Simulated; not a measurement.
`CO[Si](N)([SiH3])Cl` + `N[SiH2][SiH2]Cl` → `[SiH3]N[SiH2][SiH2]Cl` + `CO[SiH](N)Cl`  (cleavage of the Si–Si bond)

Isolated molecules relaxed with PBE0-D4/def2-TZVP; ΔE leaves out vibrations. CCSD(T)/CBS is the MP2 limit (def2-TZVPP, def2-QZVPP) plus CCSD(T) − MP2 in def2-TZVPP, frozen cores. Functionals use def2-TZVPP. One conformer a species, not always the lowest.

Is it downhill or uphill in electronic energy at CCSD(T)/CBS, and by how much? (Best estimate.)

The program gave: Downhill: ΔE = -13.3 kcal/mol.

What do these levels give: r2SCAN-D4, ωB97M-V, PBE, HF/def2-TZVPP, MP2/def2-TZVPP, HF/def2-QZVPP? (An estimate is asked.)

The calculation gave: r2SCAN-D4 -11.6, ωB97M-V -14.0, PBE -7.8, HF/def2-TZVPP -16.7, MP2/def2-TZVPP -15.2, HF/def2-QZVPP -17.1 kcal/mol.

Largest T1 diagnostic among the species: 0.011.

From PBE to PBE0 (25 % exact exchange), in def2-TZVPP and without D4, ΔE moves by −2.0 kcal/mol. In def2-TZVPP, CCSD(T) changes the Hartree–Fock value by +3.1 kcal/mol (the triples alone add +0.5 kcal/mol) and MP2 changes it by +1.5 kcal/mol.

Wall times of runs on species here: CCSD(T)/def2-TZVPP single point (4 runs), 7 s to 10 min each. They ran on 2 to 4 threads of various AMD EPYC, Arm Neoverse and Intel Xeon processors, plus one NVIDIA H100 GPU for one of the runs. Shared hosts and GPUs; development build.
